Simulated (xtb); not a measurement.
xtb input (GFN1-xTB):

```bash
xtb mol.xyz --gfn 1 --opt tight --chrg 0 --uhf 2
```
mol.xyz:
```
3

Ta     0.08181399    -0.11521912     0.10963422
O      1.06644190     0.21311962    -1.26050969
F     -1.61155074     0.74511541     0.23119774
```

End of the output:

```
         :::::::::::::::::::::::::::::::::::::::::::::::::::::
         ::                     SUMMARY                     ::
         :::::::::::::::::::::::::::::::::::::::::::::::::::::
         :: total energy             -11.752738174801 Eh    ::
         :: gradient norm              0.000505901525 Eh/a0 ::
         :: HOMO-LUMO gap              0.621962967383 eV    ::
         ::.................................................::
         :: SCC energy               -11.792835571739 Eh    ::
         :: -> electrostatic           0.119697665172 Eh    ::
         :: repulsion energy           0.040533541800 Eh    ::
         :: dispersion energy         -0.000436144862 Eh    ::
         :: halogen bond corr.         0.000000000000 Eh    ::
         :: add. restraining           0.000000000000 Eh    ::
         :: total charge               0.000000000013 e     ::
         :::::::::::::::::::::::::::::::::::::::::::::::::::::

           -------------------------------------------------
          |                Property Printout                |
           -------------------------------------------------

    * Orbital Energies and Occupations

         #    Occupation            Energy/Eh            Energy/eV
      -------------------------------------------------------------
         1        2.0000           -0.8022983             -21.8316
         2        2.0000           -0.7091889             -19.2980
         3        2.0000           -0.5068317             -13.7916
         4        2.0000           -0.5068317             -13.7916
         5        2.0000           -0.5035781             -13.7031
         6        2.0000           -0.4799983             -13.0614
         7        2.0000           -0.4799983             -13.0614
         8        2.0000           -0.4641887             -12.6312
         9        1.0000           -0.3580406              -9.7428
        10        1.0000           -0.3580406              -9.7428 (HOMO)
        11        0.0000           -0.3351839              -9.1208 (LUMO)
        12                         -0.2634982              -7.1702
        13                         -0.2634982              -7.1702
        14                          0.0160966               0.4380
        15                          0.0160966               0.4380
        16                          0.2334778               6.3533
        17                          0.4700451              12.7906
      -------------------------------------------------------------
                  HL-Gap            0.0228567 Eh            0.6220 eV
             Fermi-level           -0.3786988 Eh          -10.3049 eV

  Mulliken/CM5 charges         n(s)   n(p)   n(d)
     1Ta    1.13611  1.58696   0.372  0.331  3.161
     2O    -0.65600 -0.94719   1.680  4.976  0.000
     3F    -0.48011 -0.63977   1.782  5.698  0.000

Wiberg/Mayer (AO) data.
largest (>0.10) Wiberg bond orders for each atom

 ---------------------------------------------------------------------------
     #   Z sym  total        # sym  WBO       # sym  WBO       # sym  WBO
 ---------------------------------------------------------------------------
     1  73 Ta   3.031 --     2 O    2.141     3 F    0.890
     2   8 O    2.208 --     1 Ta   2.141
     3   9 F    0.957 --     1 Ta   0.890
 ---------------------------------------------------------------------------

Topologies differ in total number of bonds
Writing topology from bond orders to xtbtopo.mol

 dipole moment from electron density (au)
     X       Y       Z
  -1.1211   0.2261   0.6191  total (Debye):    3.306
Note: The following floating-point exceptions are signalling: IEEE_DENORMAL
normal termination of xtb

           -------------------------------------------------
          |                Geometry Summary                 |
           -------------------------------------------------

      molecular mass/u    :      215.9456837
   center of mass at/Å    :       -0.1526217       0.2805102      -0.3073549
  moments of inertia/u·Å² :        0.5901102E-05   0.1077274E+03   0.1077274E+03
rotational constants/cm⁻¹ :        0.2856692E+07   0.1564841E+00   0.1564841E+00

 * 2 selected distances

     #   Z          #   Z                                           value/Å
     1  73 Ta       2   8 O                                       1.6988930 (min)
     1  73 Ta       3   9 F                                       1.8033096 (max)

 * 2 distinct bonds (by element types)

   Z      Z             #   av. dist./Å        max./Å        min./Å
   8 O   73 Ta          1     1.6988930     1.6988930     1.6988930
   9 F   73 Ta          1     1.8033096     1.8033096     1.8033096

optimized geometry written to: xtbopt.xyz

           -------------------------------------------------
          | TOTAL ENERGY              -11.752738174801 Eh   |
          | GRADIENT NORM               0.000505901525 Eh/α |
          | HOMO-LUMO GAP               0.621962967383 eV   |
           -------------------------------------------------

------------------------------------------------------------------------
------------------------------------------------------------------------
 total:
 SCF:
 ANC optimizer:
```
